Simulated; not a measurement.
Consider the cleavage of the B–Zn bond: `C[SiH2][BH][ZnH]` + NH₃ → `C[SiH2]BN` + `[ZnH2]`.

Isolated molecules relaxed with PBE0-D4/def2-TZVP; ΔE leaves out vibrations. CCSD(T)/CBS is the MP2 limit (def2-TZVPP, def2-QZVPP) plus CCSD(T) − MP2 in def2-TZVPP, frozen cores. This one scheme is used for every species. DFT in def2-TZVPP. B3LYP here is the variant with VWN-RPA as its local correlation; programs differ in this. Scalar relativity is left out up to krypton. One conformer a species, not always the lowest.

```json
{"level": "PBE0-D4", "ΔE (kcal/mol)": "-38.5", "difference from CCSD(T)/CBS": "-1.3"}
{"level": "B3LYP-D4", "ΔE (kcal/mol)": "-39.6", "difference from CCSD(T)/CBS": "-2.4"}
{"level": "ωB97M-V", "ΔE (kcal/mol)": "-39.6", "difference from CCSD(T)/CBS": "-2.4"}
{"level": "r2SCAN", "ΔE (kcal/mol)": "-39.2", "difference from CCSD(T)/CBS": "-2.0"}
{"level": "PBE0", "ΔE (kcal/mol)": "-38.6", "difference from CCSD(T)/CBS": "-1.4"}
{"level": "B3LYP", "ΔE (kcal/mol)": "-39.8", "difference from CCSD(T)/CBS": "-2.6"}
{"level": "HF/def2-TZVPP", "ΔE (kcal/mol)": "-39.6", "difference from CCSD(T)/CBS": "-2.4"}
{"level": "MP2/def2-TZVPP", "ΔE (kcal/mol)": "-39.3", "difference from CCSD(T)/CBS": "-2.1"}
{"level": "CCSD/def2-TZVPP", "ΔE (kcal/mol)": "-38.2", "difference from CCSD(T)/CBS": "-1.0"}
{"level": "CCSD(T)/def2-TZVPP", "ΔE (kcal/mol)": "-38.4", "difference from CCSD(T)/CBS": "-1.2"}
{"level": "HF/def2-QZVPP", "ΔE (kcal/mol)": "-39.5", "difference from CCSD(T)/CBS": "-2.3"}
{"level": "MP2/def2-QZVPP", "ΔE (kcal/mol)": "-38.6", "difference from CCSD(T)/CBS": "-1.4"}
{"level": "SCS-MP2/def2-QZVPP", "ΔE (kcal/mol)": "-38.6", "difference from CCSD(T)/CBS": "-1.4"}
{"level": "HF/CBS(def2)", "ΔE (kcal/mol)": "-39.5", "difference from CCSD(T)/CBS": "-2.3"}
{"level": "MP2/CBS(def2)", "ΔE (kcal/mol)": "-38.1", "difference from CCSD(T)/CBS": "-0.9"}
{"level": "CCSD/CBS(def2)", "ΔE (kcal/mol)": "-37.1", "difference from CCSD(T)/CBS": "0.1"}
{"level": "CCSD(T)/CBS", "ΔE (kcal/mol)": "-37.2", "difference from CCSD(T)/CBS": "0"}
```

Largest T1 diagnostic among the species: 0.016.

CCSD(T)/CBS has its own doubt, a few kJ/mol, so smaller differences from it don't rank the levels.

Wall times of runs on species here (3 to 12 atoms): B97M-V/def2-TZVPP single point (3 runs), 1.2 to 15 s each on 2 threads; B3LYP-D4/def2-TZVPP single point (4 runs), 0.83 to 7 s each on 2 to 4 threads; wB97M-V/def2-TZVPP single point (4 runs), 1.9 to 17 s each on 2 to 4 threads; CCSD(T)/def2-QZVPP single point, 10 s on 2 threads; PBE0-D4/def2-TZVP relaxation (4 runs), 2.4 to 51 s each on 2 to 4 threads; CCSD(T)/def2-TZVPP single point (2 runs), 1.6 s to 10 min each on 2 threads. They ran on various AMD EPYC and Arm Neoverse processors (where recorded). Some hosts were shared, and the program was a development build.
